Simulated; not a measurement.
Values are calculated unless marked as measured or tabulated.
Cf12+, 86 electrons, occupied as [Hg] 5f4 6p2 (the NIST ground configuration).

Level of theory: non-relativistic Kohn-Sham, LDA (Slater exchange, Perdew-Wang correlation), spin-unpolarised, spherical densities, point nucleus; relativity is left out, which matters for an element this heavy (a radial shooting solver on a logarithmic mesh with Libxc functionals).

Energy parts (hartree):
part                       energy
total                 -29770.5412
kinetic                29763.2625
electron-nucleus      -69975.8577
Hartree                10905.5554
exchange-correlation    -463.5014

Orbitals (lengths in bohr, moments of r in powers of bohr; <r^-3> diverges for s and p1/2; r(90%) holds 90 % of the orbital's charge):
orbital	occ.	eigenvalue (hartree)	r(90%)	<r^-3>	<r>
1s	2	-4215.060	0.0274	-	0.01543
2s	2	-747.0924	0.0986	-	0.06442
2p	6	-724.7914	0.0874	34260	0.05427
3s	2	-198.0354	0.232	-	0.1596
3p	6	-186.9403	0.224	7866	0.1511
3d	10	-166.1411	0.201	1442	0.1305
4s	2	-57.26578	0.478	-	0.3367
4p	6	-52.02442	0.481	2098	0.3349
4d	10	-42.20197	0.483	356.8	0.3285
4f	14	-28.49942	0.475	95.44	0.3104
5s	2	-18.34029	0.945	-	0.6738
5p	6	-16.19197	0.982	553.2	0.6953
5d	10	-12.35316	1.07	82.46	0.7485
6s	2	-7.70186	1.80	-	1.305
5f	4	-7.65442	1.32	15.79	0.8869
6p	2	-6.90406	1.91	149.2	1.377

The highest occupied level is 6p at -187.87 eV. The electron density at the nucleus is 6.801e+05 e/bohr^3.

Run time: the run behind this needed 0.14 s of wall time on one thread (processor not recorded).
